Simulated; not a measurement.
Reactions of CH₈N₂Si, SMILES `NC[SiH2]N`.

Program: an electronic-structure code. Geometries: PBE0-D4/def2-TZVP. ΔE: electronic, gas phase. CCSD(T)/CBS adds triple-zeta CCSD(T) − MP2 to the extrapolated MP2 energy (def2 sets, frozen cores). This one scheme is used for every species. For Ge, Se outer-core shells are correlated without core-valence functions, which leaves a few kJ/mol of doubt a bond. Scalar relativity is left out up to krypton. Each species was taken in one conformer, which may not be the lowest.

Question: Order these by ΔE at CCSD(T)/CBS, lowest first. (Best estimate.)
A. `NC[SiH2]N` + `NCN` → `NCN[SiH2]N` + CH₃NH₂
B. `NC[SiH2]N` + `N=C[SeH]` → `N=C[SiH2]N` + `NC[SeH]`
C. `NC[SiH2]N` + H₂S → `NC[SiH2]S` + NH₃
D. `NC[SiH2]N` + `OCF` → `NCOCF` + `N[SiH3]`
E. `NC[SiH2]N` + `N[SiH](F)F` → `N[SiH2]C[Si](N)(F)F` + NH₃
F. `NC[SiH2]N` + `N[Si@H](O)O[Si@@H](N)O` → `N[SiH2]O[SiH](N)O` + `NC[SiH](N)O`
G. `NC[SiH2]N` + `C[SiH2]O` → `C[SiH2]O[SiH2]N` + CH₃NH₂
H. `NC[SiH2]N` + `[SiH3][O][GeH2][SiH3]` → `N[SiH2]O[SiH3]` + `N[CH2][GeH2][SiH3]`

Answer: G (-1.43 eV), E (-1.27 eV), H (-0.86 eV), A (-0.74 eV), C (-0.12 eV), F (+0.05 eV), B (+0.19 eV), D (+0.40 eV).

Largest T1 diagnostic: 0.012, for `[SiH3][O][GeH2][SiH3]`.

Wall-clock times of runs on species here: PBE0-D4/def2-TZVP vibrational analysis (12 runs), 2.9 s to 2.3 min each. They ran on 2 to 4 threads of various AMD EPYC and Arm Neoverse processors (where recorded). Some shared hosts; development build.
